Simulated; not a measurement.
Reactions of `COC#CN`.

Gas-phase electronic energies from the program, PBE0-D4/def2-TZVP geometries. CBS: MP2 limit from def2 TZ/QZ plus the TZ coupled-cluster correction, frozen cores. This one scheme is used for every species. DFT in def2-TZVPP. For Se outer-core shells are correlated without core-valence functions, which leaves a few kJ/mol of doubt a bond. Scalar relativity is left out up to krypton. One conformer a species, not always the lowest.

```json
{"reaction": "`COC#CN` + `OC(O)[SeH]` → `C[Se]C(O)O` + `NC#CO`", "ωB97X-V (kcal/mol)": "-12.2", "CCSD(T)/CBS(def2) (kcal/mol)": "-13.3"}
{"reaction": "`COC#CN` + H–F → `NC#CF` + CH₃OH", "ωB97X-V (kcal/mol)": "13.4", "CCSD(T)/CBS(def2) (kcal/mol)": "15.3"}
{"reaction": "`COC#CN` → `N/C=C/C=O`", "ωB97X-V (kcal/mol)": "-54.8", "CCSD(T)/CBS(def2) (kcal/mol)": "-54.2"}
{"reaction": "`COC#CN` + NH₃ → `NC#CN` + CH₃OH", "ωB97X-V (kcal/mol)": "-6.8", "CCSD(T)/CBS(def2) (kcal/mol)": "-6.5"}
{"reaction": "`COC#CN` → `OC1=CNC1`", "ωB97X-V (kcal/mol)": "-19.7", "CCSD(T)/CBS(def2) (kcal/mol)": "-19.6"}
{"reaction": "`COC#CN` → `C=C1NCO1`", "ωB97X-V (kcal/mol)": "-29.1", "CCSD(T)/CBS(def2) (kcal/mol)": "-26.1"}
{"reaction": "`COC#CN` + `[OH][Zn][O][SiH3]` → `C[O][Zn][O][SiH3]` + `NC#CO`", "ωB97X-V (kcal/mol)": "5.7", "CCSD(T)/CBS(def2) (kcal/mol)": "6.3"}
```

Largest T1 diagnostic: 0.016, for `[OH][Zn][O][SiH3]`.

Wall-clock times of runs on species here: PBE0-D4/def2-TZVP vibrational analysis (14 runs), 1.2 s to 2.8 min each. They ran on 2 to 4 threads of various AMD EPYC, Arm Neoverse and Intel Xeon processors (where recorded), plus one NVIDIA H100 GPU for one of the runs. Some shared hosts and GPUs; development build.
